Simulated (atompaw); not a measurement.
# Scattering properties, PAW (atompaw) potential for gallium (Ga)

atompaw 4.2.0.5 input, output lines left out:

```
Ga 31
LDA-PW scalarrelativistic loggrid 1500 logderivrange -3 5 201
4 4 3 0 0 0
4 1 1
0 0 0
c
c
c
v
c
c
v
v
2
2.40 2.20 2.25 2.35
y
3.8
n
y
4.25
n
y
2.5
n
modrrkj vanderbiltortho sinc
bessel
2.40
2.40
2.40
2.40
1.45
1.45
```

The phase is arctan(r·u′/u) with u = r·R(r), unwrapped; energies in Ry, scanned from -3 to 5 Ry. A pole is an energy at which the radial function vanishes at the test radius. The pseudo phase is shifted by a multiple of π to meet the all-electron one at the reference energy, and phase errors are pseudo minus all-electron; the curves can meet again beyond the range given. Levels narrower than the energy grid can be missing from the lists of poles. n/a: not evaluated, since a narrow level or a reset projector energy made the automatic matching unsafe.

Question: For each channel, where are the poles, and over which energies does the pseudopotential scatter like the atom?

Answer:

| channel | radius (bohr) | reference energy (Ry) | poles, all-electron | poles, pseudo | unbroken range about the reference energy with phases within 0.05 rad | phase error 1 Ry above the reference energy (rad) |
| --- | --- | --- | --- | --- | --- | --- |
| s | 2.41 | -0.67 | 0.86 | 0.77 | below 2.8 | -0.014 |
| p | 2.41 | -0.20 | 2.06 | 1.76 | below 2.5 | -0.042 |
| d | 2.41 | -1.43 | -1.37, 4.20 | 2.25 | n/a | n/a |

Phases in the p channel:

| E (Ry) | all-electron | pseudo |
| --- | --- | --- |
| -3.00 | 1.300 | 1.301 |
| -2.52 | 1.267 | 1.270 |
| -2.04 | 1.221 | 1.225 |
| -1.56 | 1.149 | 1.155 |
| -1.08 | 1.019 | 1.030 |
| -0.60 | 0.724 | 0.741 |
| -0.12 | -0.073 | -0.084 |
| 0.36 | -0.959 | -1.006 |
| 0.84 | -1.301 | -1.343 |
| 1.32 | -1.451 | -1.490 |
| 1.80 | -1.536 | -1.577 |
| 2.28 | -1.597 | -1.642 |
| 2.76 | -1.646 | -1.702 |
| 3.24 | -1.694 | -1.767 |
| 3.72 | -1.746 | -1.855 |
| 4.20 | -1.811 | -2.000 |
| 4.68 | -1.909 | -2.317 |

Run time: the atompaw run behind this took 7.3 s of wall time on one thread (processor not recorded).
